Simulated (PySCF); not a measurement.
**CH5Cl3GaN: core ionisation energies**

Ga(NH2Me)Cl3, CH5Cl3GaN.
Bonds: Ga1–N2, Ga1–Cl9, Ga1–Cl10, Ga1–Cl11, N2–C3. Hydrogens: H4, H5 on N2; H6, H7, H8 on C3.

Method: delta-SCF UKS SCAN, pcX-2 on the ionised atom, pcseg-1 elsewhere, spin-free X2C (PySCF 2.14.0). Binding energies are ΔSCF values: E(core-ionised, relaxed orbitals) − E(ground state) at a fixed geometry, referred to the vacuum level.

**Question.** What binding energy does each computed site have?

**Answer.** 
```tsv
atom(s)	bonded to	level	binding energy (eV)	2p1/2 (eV)	count
Cl9/Cl10/Cl11	Ga	Cl 1s	2827.92	–	3
N2	C, 2 H and Ga	N 1s	407.85	–	1
C3	N and 3 H	C 1s	293.07	–	1
Cl9/Cl10/Cl11	Ga	Cl 2p3/2	205.33	206.98	3
```

**Question.** Which photon energy gives electrons from N 1s of N2 (atom 2) a kinetic energy of 20 eV, and what is their de Broglie wavelength?

**Answer.** hν = 407.85 + 20 = 427.85 eV, recoil neglected; λ = 12.264 Å/√(E/eV) = 2.74 Å.

**Question.** Which effective nuclear charge Zeff reproduces each element's mean 1s value in the hydrogen-like formula E = 13.606 eV × Zeff²?

**Answer.** C (Z = 6): mean 293.1 eV, Zeff = 4.64, Z − Zeff = 1.36; N (Z = 7): mean 407.8 eV, Zeff = 5.48, Z − Zeff = 1.52; Cl (Z = 17): mean 2827.9 eV, Zeff = 14.42, Z − Zeff = 2.58. Means run over the listed sites, weighted by atom count.

Topologically equivalent atoms share the value of their first member; where this conformer doesn't relate them by symmetry, their own values could differ. The 2p values add to the ΔSCF energy of one spin-free hole a correction within the shell (spin–orbit coupling, ligand field). 2p1/2 minus 2p3/2 (ligand field included): Cl 1.65 eV. No level of gallium is listed. Isolated species at its PBE0-D3(BJ)/def2-SVP geometry, gas phase.

The PySCF run behind this (11 atoms in its input) took 1.8 min (wall time) on one thread of Intel Xeon at 2.5 GHz, with a peak memory of 0.6 GiB. The host was shared, so the time is rough.
